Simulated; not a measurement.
Input (RI-MP2/cc-pVTZ):
A basis named .json is the Basis Set Exchange file of that set.

Input:
```yaml
crystal:
  periodic: [false, false, false]
  atoms:
    - {symbol: C, position_ang: [-0.47162423, 0.09897286, 0.04953549]}
    - {symbol: N, position_ang: [0.72987879, -0.15316896, -0.07666040]}
    - {symbol: H, position_ang: [-1.32838249, -0.67059574, 0.14103533]}
    - {symbol: H, position_ang: [-0.95102367, 1.14894128, 0.09837455]}
basis:
  gaussian:
    orbitals: cc-pVTZ
    fitting: {mean_field: def2-universal-jkfit, correlation: cc-pVTZ-RIFIT.json}
total_charge: -1
magnetization: {spin_polarized: false}
correlation: {method: mp2, electrons: outside_noble_gas}
```

End of the output:

```
integrals: 0.01 GiB planned
188 factors; integrals over basis functions are off by at most 1.0e0 eV
222 factors; integrals over basis functions are off by at most 6.8e-1 eV
mean field: 0.10 GiB planned
mean field evaluation 1: about -2540.4617 eV, gradient 2.1e1 eV
mean field evaluation 2: about -2541.4373 eV, gradient 1.4e1 eV
mean field evaluation 4: about -2541.8674 eV, gradient 1.4e0 eV
mean field evaluation 8: about -2541.8808 eV, gradient 1.5e-6 eV
mean field -2541.88083177 eV, -93.4123976189 hartree, gradient 1.5e-6 eV, S^2 0.000000; 0 other end points of the search recorded, 0 dependent functions left out
2 core orbitals not correlated
reference -2541.88083177 eV, -93.4123976189 hartree; 6, 6 occupied and 80, 80 virtual orbitals, 222 factors
second order -10.28452527 eV of doubles, -0.00000000 eV of singles
Total energy: -2552.16535704 eV, -93.7903469514 hartree
```
